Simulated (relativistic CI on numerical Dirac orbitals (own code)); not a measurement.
**Electric-dipole lines of No³⁺**

Calculated at this level of theory: Dirac-Coulomb-Breit CI, separate exchange-only KLI orbitals for each configuration, a model potential for QED, valence Slater integrals scaled by 0.85, P86 correlation energy added to each configuration (own radial code, finite nucleus).

CI space (outside the closed core [Xe] 4f14 5d10 6s2): 5f13 6p6, 5f12 6p6 7s, 5f12 6p6 6d, 5f12 6p6 7p, 5f13 6p5 6d, 5f12 6p6 5g, 5f14 6p5, 5f12 6p6 8s, 5f12 6p6 7d, 5f12 6p6 6f, 5f11 6p6 6d 7s, 5f13 6p5 6f, 5f12 6p6 8p, 5f11 6p6 7s2, 5f13 6p5 7s, 5f12 6p6 8d. Levels of other configurations are missing.

| λ vac (Å) | Lower | Upper | A (s⁻¹) | gf | Branching (%) |
| --- | --- | --- | --- | --- | --- |
| 1422.8 | 5f12 6p6 6d 4H_13/2 [8] | 5f12 6p6 7p 4I°_15/2 [140] | 6.58e+08 | 3.19e+00 | 24.0 |
| 1452.0 | 5f12 6p6 7s 4H_13/2 [12] | 5f12 6p6 7p 4H°_13/2 [143] | 4.39e+08 | 1.94e+00 | 17.0 |
| 1454.2 | 5f12 6p6 7s 4F_9/2 [15] | 5f12 6p6 7p 4G°_11/2 [149] | 8.88e+08 | 3.38e+00 | 33.1 |
| 1458.2 | 5f12 6p6 6d 4K_17/2 [11] | 5f12 6p6 7p 4I°_15/2 [140] | 8.46e+08 | 4.31e+00 | 30.9 |
| 1458.5 | 5f12 6p6 7s 4H_13/2 [12] | 5f12 6p6 7p 2H°_11/2 [142] | 5.63e+08 | 2.15e+00 | 22.5 |
| 1475.5 | 5f12 6p6 6d 4F_9/2 [19] | 5f12 6p6 7p 2G°_9/2 [148] | 6.97e+08 | 2.28e+00 | 26.8 |
| 1480.0 | 5f12 6p6 7s 2H_11/2 [13] | 5f12 6p6 7p 4H°_13/2 [143] | 4.03e+08 | 1.85e+00 | 15.5 |
| 1486.7 | 5f12 6p6 7s 2H_11/2 [13] | 5f12 6p6 7p 2H°_11/2 [142] | 4.17e+08 | 1.66e+00 | 16.7 |
| 1488.5 | 5f12 6p6 7s 4H_13/2 [12] | 5f12 6p6 7p 4I°_15/2 [140] | 7.90e+08 | 4.20e+00 | 28.9 |
| 1500.3 | 5f12 6p6 7s 2H_11/2 [13] | 5f12 6p6 7p 2G°_9/2 [141] | 1.14e+09 | 3.86e+00 | 48.0 |
| 1524.7 | 5f12 6p6 6d 4I_15/2 [16] | 5f12 6p6 7p 4H°_13/2 [143] | 5.13e+08 | 2.50e+00 | 19.8 |
| 1539.0 | 5f12 6p6 6d 4H_13/2 [18] | 5f12 6p6 7p 4H°_13/2 [143] | 5.31e+08 | 2.64e+00 | 20.5 |
| 1711.0 | 5f12 6p6 6d 4F_9/2 [3] | 5f12 6p6 7p 4G°_11/2 [118] | 3.50e+08 | 1.85e+00 | 27.4 |
| 1840.5 | 5f12 6p6 6d 2K_15/2 [4] | 5f12 6p6 7p 2I°_13/2 [121] | 4.48e+08 | 3.19e+00 | 35.3 |
| 1858.4 | 5f12 6p6 6d 4G_11/2 [5] | 5f12 6p6 7p 2I°_13/2 [121] | 1.35e+08 | 9.76e-01 | 10.6 |
| 1883.9 | 5f12 6p6 6d 4G_11/2 [10] | 5f12 6p6 7p 2G°_9/2 [127] | 2.82e+08 | 1.50e+00 | 21.6 |
| 1886.3 | 5f12 6p6 6d 4G_11/2 [5] | 5f12 6p6 7p 4G°_11/2 [118] | 1.55e+08 | 9.91e-01 | 12.1 |
| 1991.9 | 5f12 6p6 6d 4H_13/2 [8] | 5f12 6p6 7p 4G°_11/2 [118] | 4.11e+08 | 2.93e+00 | 32.1 |
| 2087.7 | 5f12 6p6 7s 4H_13/2 [12] | 5f12 6p6 7p 2I°_13/2 [121] | 3.26e+08 | 2.98e+00 | 25.7 |
| 2146.0 | 5f12 6p6 7s 2H_11/2 [13] | 5f12 6p6 7p 2I°_13/2 [121] | 2.75e+08 | 2.66e+00 | 21.6 |

Terms are leading LS components. Brackets give the number of a level in order of energy, since labels repeat. The list gives strong lines, with weight on those to low levels, without lines whose two gauges differ by over a factor of 2.5, among the lowest 200 of 1888 levels, so that lines to higher ones, which can be the strongest, are missing, and without lines across small gaps between configurations, and without 54 lines that miss the measured interval by over 3.5 %, start from a term whose rates miss tabulated ones by over 60 %, have gauges far apart or, lacking measured levels, span too small a gap for the errors found; lines with a level outside our table were not tested and can miss by more. Levels whose partners in the same complex of configurations lie outside the list can be far off, and so can their lines. Rates are taken at the computed energies, electric ones in the length gauge.

Correlation outside the listed configurations is missing or only estimated: errors of thousands of cm⁻¹ between configurations and terms are usual at this charge. Rates and lifetimes follow the computed energies and can be off by large factors. The fine structure of a lone outer electron comes out too small, for d and f at times inverted, and misplaced configurations move strength between like terms.

LS names give the leading component of a level, which can be under half, so a name can repeat, a term be missing and a line seem to break the LS rules.

Run time: the calculation behind this took 4.7 s of wall time on one thread (processor not recorded).
